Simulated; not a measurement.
Reactions of CH₆F₂O₂Si₂ (`O[SiH2]C[Si](O)(F)F`).

Program: an electronic-structure code. Geometries: PBE0-D4/def2-TZVP. ΔE: electronic, gas phase. CBS: MP2 limit from def2 TZ/QZ plus the TZ coupled-cluster correction, frozen cores. This one scheme is used for every species. DFT in def2-TZVPP. For Ga outer-core shells are correlated without core-valence functions, which leaves a few kJ/mol of doubt a bond. Scalar relativity is left out up to krypton. One conformer a species, not always the lowest.

```json
{"reaction": "`O[SiH2]C[Si](O)(F)F` + `O[SiH](O)CCl` → `O[SiH2]C[SiH](O)O` + `O[Si](F)(F)CCl`", "CCSD(T)/CBS(def2) (kJ/mol)": "?"}
{"reaction": "`O[SiH2]C[Si](O)(F)F` + H–F → `O[Si](F)(F)F` + `C[SiH2]O`", "CCSD(T)/CBS(def2) (kJ/mol)": "-118"}
{"reaction": "`O[SiH2]C[Si](O)(F)F` + `N[SiH2][SiH3]` → `O[SiH2]N[SiH2][SiH3]` + `C[Si](O)(F)F`", "CCSD(T)/CBS(def2) (kJ/mol)": "-64"}
{"reaction": "`O[SiH2]C[Si](O)(F)F` + H₂S → `O[SiH2]CS` + `O[SiH](F)F`", "CCSD(T)/CBS(def2) (kJ/mol)": "?"}
{"reaction": "`O[SiH2]C[Si](O)(F)F` + `[SiH3]S` → `O[SiH2]S[SiH3]` + `C[Si](O)(F)F`", "CCSD(T)/CBS(def2) (kJ/mol)": "-60"}
{"reaction": "`O[SiH2]C[Si](O)(F)F` + `[OH][AlH2]` → `O[SiH2][O][AlH2]` + `C[Si](O)(F)F`", "CCSD(T)/CBS(def2) (kJ/mol)": "-117"}
{"reaction": "`O[SiH2]C[Si](O)(F)F` + `[NH2][GaH][OH]` → `[NH2][GaH][O][SiH2]O` + `C[Si](O)(F)F`", "CCSD(T)/CBS(def2) (kJ/mol)": "-119"}
{"reaction": "`O[SiH2]C[Si](O)(F)F` + `FBS` → `O[SiH2]SBF` + `C[Si](O)(F)F`", "CCSD(T)/CBS(def2) (kJ/mol)": "-48"}
{"reaction": "`O[SiH2]C[Si](O)(F)F` + H₂S → `O[SiH2]S` + `C[Si](O)(F)F`", "CCSD(T)/CBS(def2) (kJ/mol)": "?"}
```

Problem. Fill in the missing values. (Best estimate.)

Solution. The program gave: `O[SiH2]C[Si](O)(F)F` + `O[SiH](O)CCl` → `O[SiH2]C[SiH](O)O` + `O[Si](F)(F)CCl`: +8.9 kJ/mol; `O[SiH2]C[Si](O)(F)F` + H₂S → `O[SiH2]CS` + `O[SiH](F)F`: +80.7 kJ/mol; `O[SiH2]C[Si](O)(F)F` + H₂S → `O[SiH2]S` + `C[Si](O)(F)F`: -51.9 kJ/mol.

Largest T1 diagnostic: 0.014, for `[NH2][GaH][OH]`.

Wall-clock times of runs on species here (2 to 14 atoms): PBE0-D4/def2-TZVPP single point (22 runs), 0.15 to 7.5 s each on 2 to 4 threads, plus one NVIDIA H100 GPU for 3 of the runs; PBE0-D4/def2-TZVP vibrational analysis (14 runs), 1.2 s to 2.5 min each on 2 to 4 threads. They ran on various AMD EPYC, Arm Neoverse and Intel Xeon processors (where recorded). Some hosts and some GPUs were shared with other jobs. The program was a development build.
